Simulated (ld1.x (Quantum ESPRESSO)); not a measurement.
# uranium (U): TM pseudisation with LDA (PZ), non-relativistic reference atom.

- Element: uranium
- Generator: ld1.x (Quantum ESPRESSO) 7.5
- Type: norm-conserving Troullier–Martins (Kleinman–Bylander form)
- Functional: LDA (PZ)
- Relativity: non-relativistic
- Frozen core: [Xe] 4f14 5d10
- Valence charge: 14
- Reference configuration: 5f3 6s2 6p6 6d1 7s0 7p0 (charge +2)
- Partial waves: 6s (bound): rc 2.90 bohr; 6p (bound): rc 2.05 bohr; 6d (bound): rc 2.75 bohr; 5f (bound): rc 0.35 bohr
- Local potential: all-electron potential smoothed inside 1.00 bohr (lloc = -2)
- Core correction: none

Q: Does the generator finish with these settings?

A: No. ld1.x (Quantum ESPRESSO) 7.5 stopped with "run_pseudo: Errors in PS-KS equation": the pseudo-atom solver did not find the valence states with the expected number of nodes, which is the usual sign of a ghost state. The 5f radius of 0.35 bohr lies inside the outermost node of the all-electron wave at 0.43 bohr. Before that it printed "Warning: n=4, l=3 expected 0 nodes, found 1".

Time and hardware: the calculation behind this lasted 0.6 s of wall time on one thread (processor not recorded).
